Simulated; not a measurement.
Task: Predict a relaxed structure of trans-Co(NH3)2(tfac)2 (C10H14CoF6N2O4), charge 0, quartet, at r2SCAN-D4/def2-SVP.

Result: 
```xyz
37

C    -0.612   -1.562   -2.449
C    -1.161   -1.615   -3.854
C     0.057   -2.709   -1.933
C     0.454   -2.831   -0.595
C     1.039   -4.171   -0.127
C     0.612    1.563    2.450
C     1.164    1.619    3.854
C    -0.059    2.708    1.933
C    -0.456    2.829    0.595
C    -1.043    4.167    0.125
Co    0.001   -0.002    0.002
F     2.280   -3.990    0.354
F     1.117   -5.093   -1.102
F     0.292   -4.688    0.859
F    -1.118    5.091    1.098
F    -2.285    3.983   -0.352
F    -0.298    4.681   -0.865
N    -1.928   -0.144    0.952
N     1.929    0.144   -0.950
O    -0.812   -0.497   -1.803
O     0.393   -1.974    0.329
O     0.813    0.497    1.806
O    -0.393    1.971   -0.328
H    -2.088    0.595    1.640
H    -2.043   -1.037    1.436
H    -2.675   -0.074    0.258
H     2.677    0.089   -0.256
H     2.034    1.032   -1.444
H     2.094   -0.602   -1.629
H    -0.891   -0.690   -4.386
H    -2.262   -1.638   -3.806
H    -0.815   -2.490   -4.419
H     0.178   -3.575   -2.584
H     0.915    0.687    4.383
H     0.803    2.486    4.424
H     2.265    1.667    3.802
H    -0.180    3.575    2.583
```
Point group Ci (tolerance 0.1 Å). The metal has 6 neighbours: N 2.16 Å, N 2.16 Å, O 2.04 Å, O 2.04 Å, O 2.04 Å, O 2.04 Å. This is one stationary point.

Single mean-field runs in def2-SVP are fitted with def2-universal-jkfit.

Cost: the r2SCAN-D4/def2-SVP relaxation behind this (37 atoms in its input) needed 3.4 min on one NVIDIA H100 GPU, with 2 threads of AMD EPYC 7R13. Launch command: `dft run in.yaml --threads 2 --pin off --events-out ev --progress --plain --max-ram 22528MiB --backend cuda --devices 0, --max-vram 18GiB`. The host and GPU were shared, so the time is rough. The program was a development build.
